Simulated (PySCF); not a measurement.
The aim was a calculation of Cl$_{2}$Hg, triplet, at a GFN2-xTB geometry (such geometries of metal compounds can be far from the true shape) (a higher spin typed on purpose: for a closed-shell molecule this is an excited state) (core potentials on Hg) with CASSCF(4,5)/def2-SVP run with PySCF.

Here is a job for PySCF.
```python
from pyscf import gto, scf, mcscf
import numpy

mol = gto.Mole()
mol.atom = '''
    Hg    0.284765   -0.616798    0.275319
    Cl    0.359035    1.548700   -1.493959
    Cl   -1.699106    1.353879    0.198342
'''
mol.basis = 'def2-svp'
mol.ecp = {'Hg': 'def2-svp'}
mol.charge = 0
mol.spin = 2
mol.verbose = 4
mol.build()

mf = scf.ROHF(mol)
mf.kernel()
mc = mcscf.CASSCF(mf, 5, 4)
mc.fix_spin_(ss=2.0)
mc.max_cycle_macro = 1
mc.kernel()
occ = numpy.linalg.eigvalsh(mc.fcisolver.make_rdm1(mc.ci, mc.ncas, mc.nelecas))[::-1]
ss = mc.fcisolver.spin_square(mc.ci, mc.ncas, mc.nelecas)[0]
print('natural occupations', occ.round(4), ' <S^2>', round(ss, 4))
```

Output, abridged:

```
CAS (3e+1e, 5o), ncore = 25, nvir = 38
max_cycle_macro = 1
max_cycle_micro = 4
conv_tol = 1e-07
conv_tol_grad = None
orbital rotation max_stepsize = 0.02
orbital rotation threshold for CI restart = 0.01
augmented hessian ah_max_cycle = 30
augmented hessian ah_conv_tol = 1e-12
augmented hessian ah_linear dependence = 1e-14
augmented hessian ah_level shift = 1e-08
augmented hessian ah_start_tol = 2.5
augmented hessian ah_start_cycle = 3
augmented hessian ah_grad_trust_region = 3
kf_trust_region = 3
kf_interval = 4
ci_response_space = 4
ci_grad_trust_region = 3
with_dep4 0
natorb = False
canonicalization = True
sorting_mo_energy = False
ao2mo_level = 2
internal_rotation = False
******** <class 'pyscf.fci.addons.SpinPenaltyFCISolver'> ********
max. cycles = 50
conv_tol = 1e-08
davidson only = True
linear dependence = 1e-12
level shift = 0.001
max iter space = 12
nroots = 1
pspace_size = 400
spin = None
CASCI E = -1071.18567836722  S^2 = 2.0000000
Set conv_tol_grad to 0.000316228
macro iter   1 ( 21 JK    4 micro), CASSCF E = -1071.18664279193  dE = -9.64424714e-04  S^2 = 2.0000000
               |grad[o]|=0.000932  |grad[c]|=0.00722  |ddm|=0.0157  |maxRot[o]|=0.305
1-step CASSCF not converged,   1 macro ( 21 JK   4 micro) steps
CASSCF canonicalization
Density matrix diagonal elements [1.99789082e+00 1.00000000e+00 1.00001268e+00 2.12641427e-06
 2.09436651e-03]
CASSCF energy = -1071.18664279193
CASCI E = -1071.18664279193  E(CI) = -3.17016099192847  S^2 = 2.0000000
natural occupations [1.9979 1.     1.     0.0021 0.    ]  <S^2> 2.0
```

### Question
Find the mistake and give the fix.

### Answer
max_cycle_macro is too small. The run doesn't converge: `1-step CASSCF not converged,   1 macro ( 21 JK   4 micro) steps`. Mend: leave the default.
```diff
 mc.fix_spin_(ss=2.0)
-mc.max_cycle_macro = 1
 mc.kernel()
```
The mended run converges to -1071.20017 Eh.
